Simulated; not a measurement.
Reaction (hydrogenolysis of a C–O bond): `BOC(N)S` + H₂ → `NCS` + `BO`

Isolated molecules relaxed with PBE0-D4/def2-TZVP; ΔE leaves out vibrations. CBS: MP2 limit from def2 TZ/QZ plus the TZ coupled-cluster correction, frozen cores. This one scheme is used for every species. DFT in def2-TZVPP. One conformer a species, not always the lowest.

CCSD(T)/CBS gives -67.6 kJ/mol.

Question: Another level gave -63.4 kJ/mol. Which?
A. ωB97X-V/def2-TZVPP
B. PBE-D4/def2-TZVPP
C. HF/def2-TZVPP
D. SCS-MP2/def2-TZVPP

Answer: A. ωB97X-V -63.4, HF/def2-TZVPP -86.9, PBE-D4 -59.1, SCS-MP2/def2-TZVPP -67.7 kJ/mol.

Largest T1 diagnostic among the species: 0.014.

In def2-TZVPP, CCSD(T) changes the Hartree–Fock value by +21.6 kJ/mol (the triples alone add +6.5 kJ/mol) and MP2 changes it by +22.6 kJ/mol. From PBE to PBE0 (25 % exact exchange), in def2-TZVPP and without D4, ΔE moves by −6.4 kJ/mol. The D4 term adds +11.1 kJ/mol with B3LYP and +6.1 kJ/mol with PBE0; it sums over pairs of atoms, weighted by their polarisabilities, and B3LYP, whose exchange is more repulsive, gets the larger term.

B3LYP here is the variant with VWN-RPA as its local correlation; programs differ in this.

CCSD(T)/CBS has its own doubt, a few kJ/mol and more with outer-core shells, so smaller differences from it don't rank the levels.

Wall-clock times of runs on species here (2 to 11 atoms): PBE-D4/def2-TZVPP single point (4 runs), 0.1 to 2.5 s each; CCSD(T)/def2-TZVPP single point (4 runs), 0.1 s to 2.6 min each. They ran on 2 to 4 threads of Arm Neoverse V1 or Arm Neoverse V2 (where recorded). Some hosts were shared with other jobs. The program was a development build.
